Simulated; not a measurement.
Ideal-gas functions of C2H2ClFSi, SMILES `FC1=C(Cl)[SiH2]1` at 298.15 K and 1 bar, from a frequency run at PBE0-D4/def2-TZVP.

Molar mass 108.57 g/mol, point group Cs (symmetry number 1), electronic degeneracy 1, moments of inertia 119.022, 220.046, 333.058 u Å². Harmonic wavenumbers (cm⁻¹, unscaled): 179, 218, 318, 471, 550, 592, 658, 693, 770, 936, 990, 1209, 1749, 2229, 2238.

Use S(trans) = R[1.5 ln M + 2.5 ln T − 1.1517]; rotational temperatures θ = 24.2544 K / I; S(rot) = R[ln(√π/σ · √(T³/θAθBθC)) + 1.5]; for each mode x = 1.438777 ν̃/T, S = R[x/(eˣ − 1) − ln(1 − e⁻ˣ)] and H = RT x/(eˣ − 1); 1 cm⁻¹ = 0.0119627 kJ/mol; R = 8.31446 J/(mol·K).

Question: By hand: the entropy, in J/(mol·K).

Answer: Translation 167.3. Rotation: θ = 0.2038, 0.1102, 0.0728 K, giving 115.0. Vibration, mode by mode: 9.79, 8.27, 5.52, 3.07, 2.28, 1.94, 1.51, 1.32, 0.98, 0.51, 0.41, 0.17, 0.02, 0.00, 0.00, in all 35.8. Electronic 0.0. Sum 318.1 J/(mol·K).

Question: By hand: H − E and G − E in kJ/mol, counted from the electronic energy.

Answer: Zero-point energy ½ × 13800 × 0.0119627 = 82.5; thermal vibration 6.7; translation, rotation and pV give 4 RT = 9.9. H − E = 99.1 kJ/mol, and G − E = 99.1 − 298.15 × 318.1/1000 = 4.3 kJ/mol.

Vibration gives 11 % of the entropy.

Wall times of runs on this molecule (7 atoms): PBE0-D4/def2-TZVP relaxation, 32 s; PBE0-D4/def2-TZVP vibrational analysis, 2.3 min. They ran on 2 threads of Arm Neoverse V1. The hosts were shared with other jobs. The program was a development build.
